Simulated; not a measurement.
**Match the barriers**

Saddle point of CH₄Cl₂Ge, singlet (GeCl₂ + CH₄ → CH₃ClGe ([CH3][Ge][Cl]) + HCl; bonds formed: Ge1–C5, Cl2–H4; bonds broken: Ge1–Cl2, H4–C5), PBE0-D4/def2-TZVP structure:

```json
{"atom": "Ge1", "x (Å)": "0.9919", "y (Å)": "-1.1429", "z (Å)": "0.1262"}
{"atom": "Cl2", "x (Å)": "-1.2204", "y (Å)": "-1.3762", "z (Å)": "1.3998"}
{"atom": "Cl3", "x (Å)": "0.1998", "y (Å)": "-1.7753", "z (Å)": "-1.8320"}
{"atom": "H4", "x (Å)": "-0.6898", "y (Å)": "-0.2138", "z (Å)": "0.6763"}
{"atom": "C5", "x (Å)": "0.1957", "y (Å)": "0.8416", "z (Å)": "-0.0081"}
{"atom": "H6", "x (Å)": "0.8389", "y (Å)": "1.0848", "z (Å)": "-0.8613"}
{"atom": "H7", "x (Å)": "0.4931", "y (Å)": "1.4534", "z (Å)": "0.8447"}
{"atom": "H8", "x (Å)": "-0.8092", "y (Å)": "1.1284", "z (Å)": "-0.3458"}
```

Program: an electronic-structure code. Basis: def2-TZVPP, with def2-QZVPP for the basis limit. Cores are frozen in the correlated methods. Filled d shells of the heavier atoms are correlated. The def2 sets are not built for correlating such inner shells, so the correlated values are less sure here. Extrapolation: Hartree–Fock as exp(−7.88 √X), correlation as X^−2.97. Four methods, as single points on the PBE0-D4 structures, gave these electronic barriers from the start structure: 1.274, 1.742, 1.850, 2.675 eV.

(1) The methods were, in alphabetical order, HF, MP2, r2SCAN-D4, SPW92. Which gave which? (A judgement: the text doesn't fix the answer.)

No T1 diagnostic of these runs exceeds 0.012.

Results:

(1) Computed: SPW92 1.274; r2SCAN-D4 1.742; MP2 1.850; HF 2.675 eV. For comparison, CCSD(T) at an estimated basis limit (MP2 extrapolated from triple and quadruple zeta, plus CCSD(T) − MP2 in triple zeta) gives 1.931 eV.

Labels in which every atom is bracketed show which atoms are joined, not bond orders.

For scale, one of the runs: CCSD(T)/def2-TZVPP, 219 basis functions, launched by `dft run in.yaml --threads 4 --pin off --events-out ev --progress --plain --max-ram 9574MiB`. The run took 100 s on 4 CPU threads of an Arm Neoverse V1 (shared host), with 3.2 GiB of host memory at its peak.
